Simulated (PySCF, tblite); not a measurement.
A complex of Zn2+ and 2 × acetonitrile

A gas-phase complex of Zn2+ and 2 × acetonitrile; charge +2, singlet. The structure comes from a short search (6 tight-binding starts) and was relaxed by PBE0-D3(BJ)/def2-SVPD; another way of binding may lie lower. No frequency run checks that it is a minimum.

Parts: 1 = Zn2+ ([Zn+2]), atoms 1, charge +2; 2 = acetonitrile (CC#N), atoms 2–7; 3 = acetonitrile (CC#N), atoms 8–13.

```xyz
13

Zn    0.135   -1.417    3.138
C    -0.403   -4.384   -0.109
C    -0.233   -3.430    0.938
N    -0.093   -2.656    1.788
H     0.505   -4.400   -0.736
H    -0.568   -5.383    0.329
H    -1.273   -4.101   -0.726
C     0.674    1.553    6.385
C     0.501    0.597    5.338
N     0.361   -0.177    4.489
H     0.897    2.540    5.944
H    -0.254    1.614    6.980
H     1.510    1.238    7.032
```
(Å; atoms numbered from 1)

Contacts between parts, classed by geometry: Zn1···N4 1.847 Å (bond); Zn1···N10 1.848 Å (bond).

The parts are joined by the bonds Zn1–N4 and Zn1–N10, so these are energies of forming such bonds; deforming the relaxed parts to their shape in the adduct costs 1.2 kcal/mol, which the interaction energies leave out.

Interaction energies are complex less parts, with the parts frozen as they stand in it; counterpoise-corrected, in kcal/mol (PySCF).

(1) Give the interaction energy at each level run.

(2) What holds them together? Decompose the wB97M-D3(BJ)/def2-SVPD energy: frozen parts, their antisymmetrised product, then relaxation.

(3) Are the pair energies additive?

The parts were also relaxed and run alone, at the levels used for the complex: shieldings by PBE0/pcSseg-1; core levels by delta-SCF with SCAN, pcX-2 on the ionised atom and pcseg-1 elsewhere, spin-free X2C.

(4) How do these values change when the complex forms?

Answers

(1) 
```
                 level  interaction  superposition error removed
wB97M-D3(BJ)/def2-SVPD      -253.83                        -7.30
 PBE0-D3(BJ)/def2-SVPD      -260.82                        -6.41
```

(2) electrostatic -233.8, Pauli repulsion +137.9, orbital relaxation -163.2, dispersion correction -2.0 kcal/mol, which sum to the value before the counterpoise correction; the Pauli term holds the exchange-correlation of the frozen density too. Of the attraction, 59 % is electrostatic, 41 % is orbital relaxation, 1 % is dispersion correction.

(3) The pairs sum to -280.83 kcal/mol (1–2 -141.8, 1–3 -141.8, 2–3 2.8); the rest of +27.00 is a many-body weakening.

(4) 
| property | alone | in the complex | change |
| --- | --- | --- | --- |
| shielding of Zn1 (ppm) | 2507.0 | 1901.4 | -605.6 |
| shielding of N4 (ppm) | -39.4 | 101.9 | +141.3 |
| shielding of N10 (ppm) | -39.4 | 101.8 | +141.3 |
| C2 1s core level (eV) | 292.80 | 300.46 | +7.67 |
| C3 1s core level (eV) | 292.66 | 303.12 | +10.46 |
| N4 1s core level (eV) | 405.35 | 415.50 | +10.15 |

The core-hole states of C3, N4 are spin-contaminated (⟨S²⟩ 0.83, 0.81 against 0.75 for a pure doublet), so those values and differences from them are less sure.

Multiply charged ions in the gas phase bind far more strongly than in solution.

The 4 runs behind this took 6.2 min in all, one thread each of Arm Neoverse N1 on a shared host, launched as `OMP_NUM_THREADS=1 python cluster_run.py task.json out`.
